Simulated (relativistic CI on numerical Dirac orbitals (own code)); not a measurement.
**What each ingredient does to the levels of Rf⁶⁵⁺**

Base calculation: Dirac-Coulomb-Breit CI, separate exchange-only KLI orbitals for each configuration, a model potential for QED, unscaled Slater integrals.

Configuration list (outside the closed core [Ar] 3d10): 4s²4p⁶4d³, 4s²4p⁶4d²4f, 4s²4p⁵4d⁴, 4s4p⁶4d⁴, 4s4p⁶4d³4f, 4s²4p⁶4d4f5s, 4s²4p⁶4d²5s, 4s²4p⁶4d²5p, 4s²4p⁶4d²5d, 4s²4p⁵4d³5s, 4s²4p⁶4d4f², 4s²4p⁶4f³, 4s4p⁶4d4f³, 4s²4p⁶4f²5s, 4s²4p⁶4f²5p, 4s²4p⁶4d5s², 4s²4p⁶4f5s², 4s4p⁶4d4f5s², 4s²4p⁶5s²5p. Double excitations out of closed p, d and f shells are left out; levels of such configurations are missing from the list, as are those of other unlisted configurations, and high levels can miss mixing partners. These lack a partner that the ground configuration has and come out too high: 4s²4p⁶4d²5d, 4s²4p⁵4d³5s.

Variants: (1) P86 correlation estimate; (2) QED terms removed; (3) only the first configuration. Shifts of the energy above 4s²4p⁶4d³ ²D3/2, in eV, for the lowest level and the first level of each name with at least 55 % of one term (blank where a level changes its place among those of its configuration and J or its character, or is not in the variant):

```json
{"Level": "4s²4p⁶4d³ ²D3/2", "Base": "0.000", "Δ(1)": "0.000", "Δ(2)": "0.000", "Δ(3)": "0.000"}
{"Level": "4s²4p⁶4d³ ⁴F5/2", "Base": "104.494", "Δ(1)": "0.000", "Δ(2)": "-0.216", "Δ(3)": "-0.294"}
{"Level": "4s²4p⁶4d³ ⁴P1/2", "Base": "111.549", "Δ(1)": "0.000", "Δ(2)": "-0.214", "Δ(3)": "+0.114"}
{"Level": "4s²4p⁶4d³ ⁴F7/2", "Base": "214.529", "Δ(1)": "0.000", "Δ(2)": "-0.431", "Δ(3)": "-0.400"}
{"Level": "4s²4p⁶4d³ ²P1/2", "Base": "222.691", "Δ(1)": "0.000", "Δ(2)": "-0.429", "Δ(3)": "+0.144"}
{"Level": "4s²4p⁶4d³ ²H11/2", "Base": "224.628", "Δ(1)": "0.000", "Δ(2)": "-0.431", "Δ(3)": "-0.620"}
{"Level": "4s²4p⁶4d³ ²F7/2", "Base": "229.674", "Δ(1)": "0.000", "Δ(2)": "-0.429", "Δ(3)": "+0.045"}
{"Level": "4s²4p⁶4d²4f ⁴I°9/2", "Base": "425.925", "Δ(1)": "+2.208", "Δ(2)": "+0.072", "Δ(3)": ""}
{"Level": "4s²4p⁵4d⁴ ²K°15/2", "Base": "496.285", "Δ(1)": "+0.244", "Δ(2)": "+0.868", "Δ(3)": ""}
```

At this charge energies of transitions that change n are usually good to better than 1 %, and those within a shell (Δn = 0) to a few per cent.

Ionisation energy from the two ground configurations alone: base 4576.9 eV; P86 correlation estimate 4579.07 eV. The NIST ASD value (theoretical) is 4580 eV.

LS names give the leading component of a level, which can be under half, so a name can repeat, a term be missing and a line seem to break the LS rules.

Run times: 4 timed runs behind this took 0.098 to 2.5 s of wall time each, on one thread of AMD EPYC 7R43 (Zen 3). The hosts were shared with other jobs, which can slow a run.
